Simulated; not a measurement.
Polarisability of neutral plutonium, [Rn] 5f6 7s2, at imaginary frequency. Calculated with a radial shooting solver on a logarithmic mesh with Libxc functionals: scalar-relativistic Kohn-Sham, PBE, spin-unpolarised, spherical densities, finite nucleus; Fermi nuclear charge, rms radius 5.8948 fm. Response by self-consistent Sternheimer equations with the Hartree and adiabatic LDA kernel, the relativistic mass of each level held fixed and spin-orbit coupling left out.

w (hartree),alpha1(iw) (bohr^3)
0.00266,147.6
0.0143,145.8
0.0360,136.6
0.0697,114.5
0.118,82.87
0.186,53.53
0.280,33.18
0.413,20.83
0.605,13.44
0.892,8.706
1.35,5.390
2.12,3.027
3.59,1.455
6.94,0.5340
17.5,0.1178

Static values: alpha1 = 147.7 bohr^3 (21.88 angstrom^3; uncoupled 381.4). Recommended static value: 132 bohr^3 (Schwerdtfeger and Nagle, 2023 table).

Beside tabulated values, note that spin-unpolarised runs miss the spin-polarisation part of the exchange energy of open shells.

The calculation behind this took 3.6 s of wall time on one thread (processor not recorded).
